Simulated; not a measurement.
Basis sets compared for cis-NiMe2(CO)2 (C4H6NiO2). Charge 0, multiplicity 1. Geometry PBE-D4/def2-SVP. The program on 4 threads of AMD EPYC 7B13 on a shared host; times are rough, and most runs start from earlier orbitals.

```xyz
13

C    -1.492    0.132    0.573
C     0.104   -0.844   -1.359
C     2.187    0.126   -0.189
C     0.521    1.264    1.722
Ni    0.475    0.244    0.269
O     3.286    0.010   -0.521
O     0.496    1.932    2.663
H    -1.660   -0.896    0.957
H    -2.014    0.251   -0.394
H    -1.907    0.854    1.302
H    -0.647   -1.618   -1.113
H     0.984   -1.328   -1.825
H    -0.333   -0.127   -2.085
```

The restricted singlet is unstable towards broken spin symmetry in Hartree–Fock (as tested in another run); at PBE-D4/def2-SVP, PBE-D4/def2-TZVP, PBE0-D4/def2-SVP, PBE0-D4/def2-TZVP this wasn't settled. No other spin state of charge 0 was run.

Binding counts from free atoms (C triplet, Ni triplet, O triplet, H doublet) in the same basis, without a counterpoise term.

```tsv
level	functions	energy (Eh)	HOMO (eV)	LUMO (eV)	binding per atom (eV)	wall time
PBE-D4/def2-SVP	145	-1813.8248	-5.74	-2.96	4.63	1.7 s
PBE0-D4/def2-SVP	145	-1813.7792	-7.15	-2.14	4.35	2.2 s
```

(1) Estimate the rows for PBE-D4/def2-TZVP (with forces), PBE0-D4/def2-TZVP.

Results:

(1) 
```tsv
level	functions	energy (Eh)	HOMO (eV)	LUMO (eV)	binding per atom (eV)	wall time
PBE-D4/def2-TZVP (with forces)	267	-1814.4005	-5.97	-3.14	4.52	3.5 s
PBE0-D4/def2-TZVP	267	-1814.3469	-7.29	-2.28	4.28	6 s
```
